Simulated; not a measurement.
The gradient vanishes at this geometry of cyclotrisilazane (point group Cs).

```xyz
15

Si     1.6432    -0.3773    -0.1974
N      0.4182    -1.6191    -0.2797
Si    -1.1570    -1.3278     0.3885
N     -1.1734     0.3649     0.8079
Si    -0.5073     1.7299    -0.0491
N      1.0131     1.1783    -0.6793
H      2.7527    -0.7465    -1.1298
H      2.1479    -0.2843     1.2039
H      0.5092    -2.3229    -1.0085
H     -2.1814    -1.7401    -0.6277
H     -1.4577    -2.0626     1.6601
H     -1.5863     0.5822     1.7130
H     -0.4178     2.8361     0.9587
H     -1.3382     2.2265    -1.1959
H      1.3348     1.5628    -1.5645
```
Charge 0, spin multiplicity 1.

Problem. A frequency calculation with PBE/def2-TZVP, unrestricted as run follows. What does it show?

Solution. Minimum. Harmonic wavenumbers (cm⁻¹): 78, 124, 159, 225, 280, 304 (the lowest ones). No other multiplicity that converged ends lower. At this point <S²> = 0.00.
